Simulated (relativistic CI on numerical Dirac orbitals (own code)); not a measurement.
# Line list: Electric-dipole lines, Mt42+

Computed by Dirac-Coulomb-Breit CI, separate exchange-only KLI orbitals for each configuration, model QED, unscaled Slater integrals (own radial code, finite nucleus).

Configurations in the expansion (outside the closed core [Kr] 4d10): 4f¹⁴5s²5p⁵, 4f¹⁴5s5p⁶, 4f¹⁴5s²5p⁴5d, 4f¹⁴5s²5p⁴5f, 4f¹⁴5s5p⁵5d, 4f¹⁴5s²5p⁴5g, 4f¹⁴5s5p⁵5f, 4f¹⁴5s²5p³5d5f, 4f¹⁴5s5p⁵5g, 4f¹⁴5s²5p⁴6s, 4f¹³5s²5p⁶, 4f¹⁴5p⁶5d, 4f¹⁴5s5p⁴5d², 4f¹⁴5s²5p⁴6p, 4f¹⁴5p⁶5f, 4f¹⁴5s²5p³5f6s, 4f¹⁴5p⁶6s, 4f¹⁴5s5p⁴5d6s, 4f¹⁴5s²5p⁴6d, 4f¹⁴5s5p⁵6s, 4f¹³5s²5p⁵5d, 4f¹⁴5s²5p³5f5g, 4f¹⁴5p⁶5g, 4f¹⁴5s5p⁴5d5g, 4f¹⁴5p⁵5d², 4f¹⁴5p⁴5d³, 4f¹⁴5p⁴5d²5f, 4f¹⁴5p⁴5d²5g, 4f¹⁴5s²5p³5d6s, 4f¹⁴5s²5p²5d²6s, 4f¹⁴5s²5p²5d5f6s, 4f¹⁴5s5p³5d²6s, 4f¹⁴5s²5p²5d5g6s, 4f¹⁴5s5p³5d5f6s, 4f¹⁴5s²5p³6s², 4f¹⁴5s²5p²5d6s², 4f¹⁴5s²5p²5f6s², 4f¹⁴5s5p³5d6s², 4f¹⁴5s²5p²5g6s², 4f¹⁴5s5p³5f6s². Double excitations out of closed p, d and f shells are left out; levels of such configurations are missing from the list, as are those of other unlisted configurations, and high levels can miss mixing partners. These lack a partner that the ground configuration has and come out too high: 4f¹⁴5s²5p⁴6s, 4f¹³5s²5p⁶, 4f¹⁴5s²5p⁴6p, 4f¹⁴5s²5p⁴6d, 4f¹³5s²5p⁵5d.

```tsv
λ vac (nm)	Lower	Upper	A (s⁻¹)	E lower (eV)	E upper (eV)
2.5581	4f¹⁴5s²5p⁵ ²P°3/2 [1]	4f¹⁴5s²5p⁴6s ²P3/2 [45]	6.65e+12	0.000	484.677
3.2110	4f¹⁴5s²5p⁵ ²P°3/2 [1]	4f¹⁴5s²5p⁴5d ²P3/2 [21]	6.72e+12	0.000	386.117
3.2129	4f¹⁴5s²5p⁵ ²P°3/2 [1]	4f¹⁴5s²5p⁴5d ²S1/2 [20]	9.56e+12	0.000	385.893
3.2158	4f¹⁴5s²5p⁵ ²P°3/2 [1]	4f¹⁴5s²5p⁴5d ²D5/2 [19]	6.95e+12	0.000	385.549
3.2234	4f¹⁴5s²5p⁴5f ²F°5/2 [22]	4f¹⁴5s²5p³5d5f ²G7/2 [344]	5.48e+12	392.401	777.040
3.2305	4f¹⁴5s²5p⁴5f ⁴F°7/2 [24]	4f¹⁴5s²5p³5d5f ⁴G9/2 [353]	6.46e+12	395.251	779.049
3.2313	4f¹⁴5s²5p⁴5f ²G°9/2 [26]	4f¹⁴5s²5p³5d5f ²H11/2 [357]	5.74e+12	397.300	780.997
3.2338	4f¹⁴5s²5p⁴5f ⁴G°11/2 [30]	4f¹⁴5s²5p³5d5f ⁴H13/2 [392]	5.90e+12	405.179	788.580
3.6131	4f¹⁴5s²5p⁴5d ⁴F9/2 [8]	4f¹⁴5s5p⁵5d ²F°7/2 [56]	2.97e+12	190.046	533.199
3.6260	4f¹⁴5s²5p⁴5d ²F7/2 [5]	4f¹⁴5s5p⁵5d ²F°5/2 [50]	3.52e+12	156.264	498.191
3.7505	4f¹⁴5s²5p⁴5d ²F7/2 [5]	4f¹⁴5s5p⁵5d ⁴F°7/2 [47]	2.18e+12	156.264	486.846
3.8022	4f¹⁴5s²5p⁴5d ⁴F9/2 [8]	4f¹⁴5s5p⁵5d ⁴F°9/2 [52]	2.00e+12	190.046	516.135
5.1438	4f¹⁴5s²5p⁴5d ²F7/2 [5]	4f¹⁴5s²5p⁴5f ²G°9/2 [26]	1.47e+12	156.264	397.300
5.1557	4f¹⁴5s²5p⁴5d ⁴D5/2 [3]	4f¹⁴5s²5p⁴5f ⁴F°7/2 [24]	9.86e+11	154.772	395.251
5.5868	4f¹⁴5s²5p⁴5f ²G°9/2 [26]	4f¹⁴5s²5p³5d5f ²H11/2 [149]	1.43e+12	397.300	619.225
5.7631	4f¹⁴5s²5p⁴5d ⁴F9/2 [8]	4f¹⁴5s²5p⁴5f ⁴G°11/2 [30]	1.19e+12	190.046	405.179
5.7678	4f¹⁴5s²5p⁴5d ²F7/2 [7]	4f¹⁴5s²5p⁴5f ²G°9/2 [28]	9.93e+11	189.091	404.051
5.8235	4f¹⁴5s²5p⁴5f ⁴G°11/2 [30]	4f¹⁴5s²5p³5d5f ⁴H13/2 [146]	1.88e+12	405.179	618.082
5.8951	4f¹⁴5s²5p⁵ ²P°3/2 [1]	4f¹⁴5s²5p⁴5d ²D5/2 [12]	1.86e+12	0.000	210.319
5.9986	4f¹⁴5s²5p⁵ ²P°3/2 [1]	4f¹⁴5s²5p⁴5d ²P3/2 [11]	1.31e+12	0.000	206.689
```

Terms are leading LS components. Brackets give the number of a level in order of energy, since labels repeat. The list gives strong lines, with weight on those to low levels, without lines whose two gauges differ by over a factor of 2.5, among the lowest 400 of 8548 levels, so that lines to higher ones, which can be the strongest, are missing. Levels whose partners in the same complex of configurations lie outside the list can be far off, and so can their lines. Rates are taken at the computed energies, electric ones in the length gauge.

At this charge energies of transitions that change n are usually good to better than 1 %, and those within a shell (Δn = 0) to a few per cent.

Q: From the table, what is the radiative lifetime of 4f¹⁴5s²5p⁴6s ²P3/2?

A: The listed rates from this level add up to about 6.65e+12 s⁻¹, 100 % of its decay; with all channels τ = 1.50e-13 s.

LS names give the leading component of a level, which can be under half, so a name can repeat, a term be missing and a line seem to break the LS rules.

Cost: the calculation behind this took 13 s on one thread of Arm Neoverse V1. The host was shared with other jobs.
